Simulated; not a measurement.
Reaction (ligand exchange at the In–C bond): `C[CH2][In]([F])[F]` + HCl → `[F][In]([F])[Cl]` + `CC`

Isolated molecules relaxed with PBE0-D4/def2-TZVP; ΔE leaves out vibrations. CBS: MP2 limit from def2 TZ/QZ plus the TZ coupled-cluster correction, frozen cores. This one scheme is used for every species. Functionals use def2-TZVPP. Elements past krypton have def2 core potentials. For In outer-core shells are correlated without core-valence functions, which leaves a few kJ/mol of doubt a bond. One conformer a species, not always the lowest.

```json
{"level": "r2SCAN-D4", "ΔE (kJ/mol)": "-105.9"}
{"level": "BLYP", "ΔE (kJ/mol)": "-101.3"}
```

**Question.** What does CCSD(T)/CBS give? (Best estimate.)

**Answer.** The program gave: -99.8 kJ/mol. The listed levels differ from it by -6.1, -1.5 kJ/mol.

Largest T1 diagnostic among the species: 0.016.

The D4 term adds +3.6 kJ/mol with B3LYP and +2.0 kJ/mol with PBE0; it sums over pairs of atoms, weighted by their polarisabilities, and B3LYP, whose exchange is more repulsive, gets the larger term. From r2SCAN to r2SCAN0 (25 % exact exchange), in def2-TZVPP and without D4, ΔE moves by −3.4 kJ/mol.

B3LYP here is the variant with VWN-RPA as its local correlation; programs differ in this.

CCSD(T)/CBS has its own doubt, a few kJ/mol and more with outer-core shells, so smaller differences from it don't rank the levels.

Wall times of runs on species here (2 to 10 atoms): PBE0-D4/def2-TZVPP single point (4 runs), 0.2 to 2.9 s each; r2SCAN-D4/def2-TZVPP single point (4 runs), 0.6 to 5.5 s each; CCSD(T)/def2-TZVPP single point (4 runs), 0.25 s to 4.4 min each; PBE0-D4/def2-TZVP vibrational analysis (4 runs), 1.5 s to 2.6 min each. They ran on 2 to 4 threads of Arm Neoverse V1 (where recorded). Some hosts were shared, and the program was a development build.
